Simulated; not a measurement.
Removal energies from the radium ion Ra10+, [Xe] 4f14 5d10, by Delta-SCF beside the eigenvalue of the level emptied. All-electron calculation, Dirac Kohn-Sham, PBE, spin-unpolarised, spherical densities, finite nucleus; Fermi nuclear charge, rms radius of each element as measured or else 0.836 A^(1/3) + 0.57 fm. Program: a radial shooting solver on a logarithmic mesh with Libxc functionals. Sub-shells are occupied by j as written (lower j first in brackets).

| removed from | final configuration | Delta-SCF (eV) | -eigenvalue (eV) |
|---|---|---|---|
| 5d5/2 | [Xe] 4f14 5d(3/2: 4, 5/2: 5) | 206.09 | 194.93 |
| 5d3/2 | [Xe] 4f14 5d(3/2: 3, 5/2: 6) | 212.29 | 200.90 |
| 5p3/2 | [Kr] 4d10 4f14 5s2 5p(1/2: 2, 3/2: 3) 5d10 | 291.98 | 279.52 |
| 5p1/2 | [Kr] 4d10 4f14 5s2 5p(1/2: 1, 3/2: 4) 5d10 | 332.68 | 319.34 |

Run times: 5 timed runs behind this took 0.11 to 0.12 s of wall time each (median 0.12 s), on one thread (processor not recorded).
